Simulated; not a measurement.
A set of 12 reactions (redistribution), with CCSD(T)/CBS values in kJ/mol:

```csv
reaction,ΔE
`C=C[SiH2]S` + `FBB(F)F` → `FB[SiH2]S` + `C=CB(F)F`,-22.3
`C[SiH2][SnH2][CH3]` + `CB[NH][AlH2]` → `C[SiH2]B[NH][AlH2]` + `[CH3][SnH2][CH3]`,69.3
`CCB(F)Cl` + `[CH3][Al]([Br])[Br]` → `CCB(C)F` + `[Cl][Al]([Br])[Br]`,-59.8
`S[SiH2][TeH]` + `COB(N)O` → `CO[SiH2]S` + `NB(O)[TeH]`,48.7
`[OH][SbH][NH][SiH3]` + `OBF` → `[OH][SbH][OH]` + `FBN[SiH3]`,12.7
`C[CH2][Ga]([Cl])[Cl]` + `C#C[NH][SnH3]` → `C#[C][Ga]([Cl])[Cl]` + `CC[NH][SnH3]`,-5.5
`[OH][GeH]([OH])[Cl]` + `CN[AsH]O` → `C[NH][GeH]([OH])[Cl]` + `O[AsH]O`,21.5
`CC[O][Zr]([F])([O]CC)[O]CC` + `B/C=C(\Cl)C=C` → `CC[O][Zr]([Cl])([O]CC)[O]CC` + `B/C=C(\F)C=C`,9.5
`N[CH2][ZnH]` + `[SiH3]O[SiH3]` → `[SiH3][O][ZnH]` + `NC[SiH3]`,3.0
`CSB(O)Cl` + `FC(F)(F)C1=CC(C(F)(F)F)=[O+][Sn-]([Cl])[O]1` → `O[B-]1(Cl)OC(C(F)(F)F)=CC(C(F)(F)F)=[O+]1` + `C[S][Sn][Cl]`,21.0
`[OH][GeH]([OH])[Cl]` + `C[SiH]([SiH3])I` → `[OH][GeH]([OH])[SiH3]` + `C[SiH](Cl)I`,-15.8
`CO[SiH2][Si](O)(O)F` + `B[Se]C` → `CO[SiH2][Se]C` + `B[Si](O)(O)F`,42.6
```

Calculated with an electronic-structure code (gas phase, PBE0-D4/def2-TZVP geometries, no zero-point term in ΔE). CCSD(T)/CBS is the MP2 limit (def2-TZVPP, def2-QZVPP) plus CCSD(T) − MP2 in def2-TZVPP, frozen cores. This one scheme is used for every species. Double bonds are as drawn, so ΔE can hold a change between cis and trans. Functionals use def2-TZVPP. B3LYP here is the variant with VWN-RPA as its local correlation; programs differ in this. def2 core potentials past Kr. For As, Br, Ga, Ge, I, Sb, Se, Sn, Te, Zr outer-core shells are correlated without core-valence functions, which leaves a few kJ/mol of doubt a bond. Scalar relativity is left out up to krypton. Each species was taken in one conformer, which may not be the lowest. Close contacts that the SMILES don't draw, and that count in the energies: H···Al 1.95 Å in `CB[NH][AlH2]`.

(1) Give the mean, mean absolute and largest difference (level minus CCSD(T)/CBS, kJ/mol) for: PBE-D4, r2SCAN-D4, PBE0-D4, B3LYP-D4, ωB97X-V, ωB97M-V, B2PLYP, PBE, r2SCAN, MP2/def2-TZVPP, CCSD/def2-TZVPP, CCSD(T)/def2-TZVPP, HF/def2-QZVPP, MP2/def2-QZVPP. (An estimate is asked.)

The largest T1 diagnostic in the set is 0.016, for `[SiH3][O][ZnH]` (customary mark 0.02).

CCSD(T)/CBS is a level of theory with its own doubt, and the functionals carry their triple-zeta basis error, so these figures describe this set and don't rank the functionals.

Results:

(1) The calculation gave: 
```tsv
level	mean	mean absolute	largest
PBE-D4	3.5	6.9	23.6
r2SCAN-D4	1.3	6.1	16.3
PBE0-D4	2.4	6.6	19.6
B3LYP-D4	1.4	3.4	16.5
ωB97X-V	0.3	2.2	7.8
ωB97M-V	0.3	3.0	8.3
B2PLYP	0.3	2.6	-6.5
PBE	2.9	7.8	23.1
r2SCAN	1.2	6.4	16.1
MP2/def2-TZVPP	1.0	3.1	6.9
CCSD/def2-TZVPP	-1.2	3.3	-8.3
CCSD(T)/def2-TZVPP	-0.6	3.6	-7.1
HF/def2-QZVPP	-4.2	7.4	-32.7
MP2/def2-QZVPP	1.3	2.3	6.2
```

Wall times of runs on species here (4 to 26 atoms): PBE-D4/def2-TZVPP single point (47 runs), 1.1 to 5 s each on 2 to 11 threads, plus one NVIDIA H100 GPU for 7 of the runs; wB97X-V/def2-TZVPP single point (47 runs), 2.3 to 16 s each on 2 to 11 threads, plus one NVIDIA H100 GPU for 7 of the runs; CCSD(T)/def2-QZVPP single point (6 runs), 8 to 80 s each on 2 threads, plus one NVIDIA H100 GPU for 5 of the runs; PBE0-D4/def2-TZVP vibrational analysis (33 runs), 33 s to 5 min each on 2 to 11 threads, plus one NVIDIA H100 GPU for 2 of the runs. They ran on various AMD EPYC, Arm Neoverse and Intel Xeon processors (where recorded). Some hosts and some GPUs were shared with other jobs. The program was a development build.
